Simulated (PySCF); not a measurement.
Unknown compound

An unknown has the formula C₆H₁₆N₂Si. Its calculated NMR data are:

$^{1}$H NMR (500 MHz, computed): δ 6.25 (d, 1H), 4.93 (s, 3H), 3.54 (q, 2H), 2.63 (m, 1H), 1.08 (d, 6H), 1.07 (t, 3H).

$^{13}$C{$^{1}$H} NMR (computed): δ 144.3 (CH), 61.4 (CH2), 31.8 (CH), 23.7 (CH3, 2C), 18.2 (CH3).

Method: coordinates at the GFN2-xTB level, GIAO PBE0/pcSseg-1 shieldings, in PySCF 2.14.0 with density-fitted response routines (averaged over atoms made equivalent by symmetry, fast rotation or ring inversion, relativity neglected, single conformer, no solvent model).

Referencing at the same level of theory: $^{1}$H (31.72 ppm) and $^{13}$C (186.93 ppm) vs TMS.

Choose the structure that fits.
A. CCN([SiH3])/N=C\C(C)C
B. CN1CCC[C@H]([SiH3])N1C
C. C=CN([SiH3])NC(C)(C)C

Results:

A. 

Rings plus π bonds: 1 (no ring in the answer). 5 carbon signals for 6 carbons: some carbons are equivalent by symmetry or fast rotation. Carbon types of the structure: 2 × CH, 1 × CH2, 3 × CH3, leaving 3 H on heteroatoms. δC 144.3: C=N carbon. δC 61.4: sp3 CH2 bonded to N; deshielded by the electronegative neighbour. δC 31.8: sp3 CH; aliphatic region, no heteroatom directly attached. δC 23.7, 18.2: methyl carbon; a saturated carbon with 1 carbon neighbour and no heteroatom attached. δH 3.54: hydrogen on an sp3 CH2 bonded to N; its carbon carries N, an electronegative neighbour.

The others: CN1CCC[C@H]([SiH3])N1C would give 6 carbon signals, not 5; C=CN([SiH3])NC(C)(C)C would give 4 carbon signals, not 5.

Shifts are as computed. Against solution values, carbons near 30 ppm lie about +3 ppm off and those near 130 ppm about +5 ppm. Of 1211 compounds with measured shifts, 218 miss one by over three times the rms of a fit or turn the order of signals round; such compounds aren't used in these exercises. Multiplicities follow the n + 1 count of equivalent neighbours, as no J values were calculated; m marks all less simple cases, F and P coupling included.

Time and hardware: 3 timed runs behind this (PBE0/pcSseg-1 NMR shielding; inputs of 25 atoms) took 32 to 66 s of wall time each, on one thread of AMD EPYC 9B45 or Arm Neoverse V1 (where recorded). Some hosts were shared, so the times are rough.
